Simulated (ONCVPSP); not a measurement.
Building the ONCV potential for nobelium (No) (LDA (Perdew-Wang 92), scalar-relativistic).

nobelium, optimised norm-conserving Vanderbilt (ONCV), made with ONCVPSP 4.0.1 (LDA (Perdew-Wang 92), scalar-relativistic). Core [Xe] 4f14 5d10, reference 5f14 6s2 6p6 7s2. Waves: 6s+7s: rc 2.25 bohr, ncon 3, nbas 7, qcut 5.6 1/bohr, 3 projectors, debl 1.4 Ha; 6p: rc 2.20 bohr, ncon 4, nbas 7, qcut 5.2 1/bohr, 1 projector; d scattering state at 0.11 Ha: rc 2.30 bohr, ncon 4, nbas 8, qcut 4.3 1/bohr, 2 projectors, debl 3.3 Ha; 5f: rc 0.95 bohr, ncon 5, nbas 8, qcut 11.5 1/bohr, 1 projector. Local part: polynomial inside 0.65 bohr (lpopt 4, dvloc0 0 Ha). Core correction: Teter function, fcfact 5.5, rcfact 1.1.

In the d channel the program set the typed energies aside and used 0.050, 3.350 Ha.

What the tests gave:

| Property | Result |
| --- | --- |
| Cutoffs needed | 247 Ha and 286 Ha (the cutoffs (Ha) at which the residual kinetic energy of the hardest occupied pseudo-wave falls to 1 and 0.1 mHa per electron) |
| Ghost test | ghosts flagged at negative energy: s at -524.9 eV, p at -437.7 eV, d at -111.2 eV; GHOST(+) flagged for s at 172.1 eV; a true bound ghost makes a file unfit for plane-wave use |
| Largest excitation error | +131 meV (all-electron minus pseudo) for 5f13 6s2 6p6 7s2, out of 4 test configurations |
| rms error of d²Exc/dni dnj | 4.49 mHa without and 2.32 mHa with the model core |

Generation and tests took about 6.2 s on one core of a shared server CPU.
